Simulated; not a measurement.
Problem. Np3+, 90 electrons, occupied as [Xe] 4f14 5d10 5f4 6p6 6f2 (not the ground configuration). Calculated with a radial shooting solver on a logarithmic mesh with Libxc functionals: non-relativistic Kohn-Sham, r2SCAN, spin-polarised, spherical densities, point nucleus; open shells are filled with parallel spins first (spin-orbit coupling, left out, can overturn this in heavy ions); meta-GGA in the generalised Kohn-Sham scheme; relativity is left out, which matters for an element this heavy. Some entries of the table are withheld. Estimate them.

orbital,occ.,eigenvalue (hartree),<1/r> (bohr^-1)
1s down,1,-3780.630,92.43
1s up,1,-3780.630,92.43
2s up,1,-659.3768,21.94
2s down,1,-659.3765,21.94
2p up,3,-637.9624,21.97
2p down,3,-637.9623,21.97
3s up,1,-168.1329,8.655
3s down,1,-168.0979,8.656
3p up,3,-157.6630,8.612
3p down,3,-157.6317,8.612
3d up,5,-138.1304,8.556
3d down,5,-138.1088,8.557
4s up,1,-43.90336,3.933
4s down,1,-43.89876,3.932
4p up,3,-39.02623,3.852
4p down,3,-39.01999,3.851
4d up,5,-29.94987,3.697
4d down,5,-29.93902,3.696
4f up,7,-17.41619,3.460
4f down,7,-17.39302,3.460
5s up,1,-10.75289,1.815
5s down,1,-10.64153,1.823
5p up,3,-8.85156,1.727
5p down,3,-8.73168,1.735
5d up,5,-5.52344,1.532
5d down,5,-5.38795,1.540
6p up,3,-2.04840,0.7365
6p down,3,-1.98264,0.7218
5f up,4,-1.73999,(1)
5f down,0,-1.59823,(2)
6f up,2,-0.48107,0.3127

Solution. 
(1) 5f up <1/r> (bohr^-1): 1.107
(2) 5f down <1/r> (bohr^-1): 1.100

The run behind this took 0.17 s of wall time on one thread (processor not recorded).
